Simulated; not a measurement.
Neutral fluorine, 9 electrons, occupied as [He] 2s2 2p5.

All-electron calculation, scalar-relativistic Kohn-Sham, PBEsol, spin-polarised, spherical densities, finite nucleus; open shells are filled with parallel spins first; Fermi nuclear charge, rms radius 2.8976 fm. Program: a radial shooting solver on a logarithmic mesh with Libxc functionals.

Energy parts (hartree):
| part | energy |
|---|---|
| total | -99.46302 |
| kinetic | 99.34345 |
| electron-nucleus | -238.51566 |
| Hartree | 49.63051 |
| exchange-correlation | -9.92132 |

Orbitals (lengths in bohr, moments of r in powers of bohr; r(90%) holds 90 % of the orbital's charge):
orbital,occ.,eigenvalue (hartree),<r>,r(90%)
1s up,1,-24.30697,0.1768,0.317
1s down,1,-24.27957,0.1766,0.316
2s up,1,-1.12034,1.001,1.61
2s down,1,-1.05819,1.012,1.63
2p up,3,-0.43363,1.088,1.91
2p down,2,-0.37328,1.127,2.00

The highest occupied level is 2p down at -10.157 eV. Spin moment in Bohr magnetons: 1. Summed over all electrons, <r^2> = 10.72 bohr^2, which gives a Langevin (diamagnetic) susceptibility term of -8.49 x 10^-6 cm^3/mol.

Run time: the run behind this needed 0.11 s of wall time on one thread (processor not recorded).
